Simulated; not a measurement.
Coupled-cluster diagnostics for IrC6⁻.

Geometry of the singlet (r2SCAN-D4/def2-SVPD):

Cartesian coordinates in Å:
```
Ir -1.241 1.248 -1.719
C 1.218 -0.595 -0.728
C 0.089 0.114 -1.018
C -0.986 0.555 0.014
C 1.156 -0.759 0.591
C -0.630 0.110 1.204
C 0.394 -0.672 1.656
```

In the def2 sets Ir takes a core potential; there is no spin–orbit coupling. Correlated methods freeze 6 core orbitals; core or outer-core shells of Ir are correlated, in sets that lack core-valence functions. Another isomer (singlet) lies 1.48 eV lower at PBE0-D4/def2-TZVPD; other spin states weren't run for this one.

Q: Estimate the CCSD(T) correlation energy, the shares of MP2 and (T), T1 and the reference's ⟨S²⟩ for: charge -1, singlet, own geometry in def2-SVPD; and the rough time on 4 threads of Arm Neoverse V1 on a shared host.

A: 
```csv
state,basis,correlation (eV),MP2 share (%),(T) share (%),T1,⟨S²⟩ (pure),wall time,remarks
"charge -1, singlet, own geometry",def2-SVPD,-34.990,98.4,6.9,0.044,0.00 (0.00),60 s,restricted SCF unstable
```
Customary marks for T1 are 0.02 (closed shells), 0.045 (open shells) and about 0.05 (3d metals). T1 exceeds 0.02 in 1 of 1 rows and 0.045 in 0; the higher it lies, the less the single-reference result can be trusted.
